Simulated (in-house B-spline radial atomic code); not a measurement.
Ionisation energies with and without relativity, with size and susceptibility from the Dirac run. Dirac energy differences include first-order Breit, QED and recoil terms. NIST's values go from ground level to ground level; the uncertainty of those that are theory runs from under 0.1 % in few-electron ions to several per cent in heavy many-electron ones. Computed with a B-spline radial code for spherical atoms: non-relativistic Hartree-Fock and Dirac-Hartree-Fock, averages of the configuration (point nuclei without relativity, finite nuclei with it).

For ions that NIST doesn't list, the configuration is carried over from the isoelectronic series.

| ion | configuration | configuration after | ionisation non-relativistic (eV) | ionisation Dirac Breit and QED (eV) | tabulated value (eV) | radius at density 0.001 (bohr) | diamagnetic susceptibility (10⁻⁶ cm³/mol) |
| --- | --- | --- | --- | --- | --- | --- | --- |
| S3+ | [Ne] 3s2 3p1 | [Ne] 3s2 | 46.47 | 46.46 | 47.222 | 3.116 | -8.3932 |
| Ni3+ | [Ar] 3d7 | [Ar] 3d6 | 55.48 | 55.12 | 54.92 | 2.618 | -10.125 |
| Pd3+ | [Kr] 4d7 | [Kr] 4d6 | ? | ? | ? | ? | ? |
| Sn3+ | [Kr] 4d10 5s1 | [Kr] 4d10 | ? | ? | ? | ? | ? |
| I3+ | [Kr] 4d10 5s2 5p2 | [Kr] 4d10 5s2 5p1 | ? | ? | ? | ? | ? |
| Hf3+ | [Xe] 4f14 5d1 | [Xe] 4f14 | 32.98 | 31.97 | 33.37 | 3.282 | -26.502 |
| Os3+ | [Xe] 4f14 5d5 | [Xe] 4f14 5d4 | 41.29 | 40.04 | 41 | 3.381 | -29.189 |
| Tl3+ | [Xe] 4f14 5d10 | [Xe] 4f14 5d9 | 51.77 | 50.20 | 51.14 | 3.17 | -29.436 |
| Pa3+ | [Rn] 5f2 | [Rn] 5f1 | 34.83 | 28.19 | 30.9 | 3.645 | -41.486 |
| Cf3+ | [Rn] 5f9 | [Rn] 5f8 | 46.51 | 37.42 | 37.7 | 3.367 | -38.792 |
| Db3+ | [Rn] 5f14 6d2 | [Rn] 5f14 6d1 | 33.40 | 31.46 | 33 | 3.605 | -39.769 |
| Mc3+ | [Rn] 5f14 6d10 7s2 | [Rn] 5f14 6d10 7s1 | 34.12 | 46.52 | - | 3.513 | -45.063 |

(1) Fill in the row of Pd3+.

(2) Fill in the row of Sn3+.

(3) Fill in the row of I3+.

## Answers

(1) ionisation non-relativistic (eV): 48.32; ionisation Dirac Breit and QED (eV): 47.68; tabulated value (eV): 46; radius at density 0.001 (bohr): 3.096; diamagnetic susceptibility (10⁻⁶ cm³/mol): -20.679.

(2) ionisation non-relativistic (eV): 37.84; ionisation Dirac Breit and QED (eV): 39.25; tabulated value (eV): 40.74; radius at density 0.001 (bohr): 3.36; diamagnetic susceptibility (10⁻⁶ cm³/mol): -22.274.

(3) ionisation non-relativistic (eV): 38.47; ionisation Dirac Breit and QED (eV): 38.73; tabulated value (eV): 40.357; radius at density 0.001 (bohr): 3.682; diamagnetic susceptibility (10⁻⁶ cm³/mol): -27.873.

Cost: 48 timed runs behind this needed 0.03 to 2.8 s of wall time each (median 0.41 s), on one thread (processor not recorded).
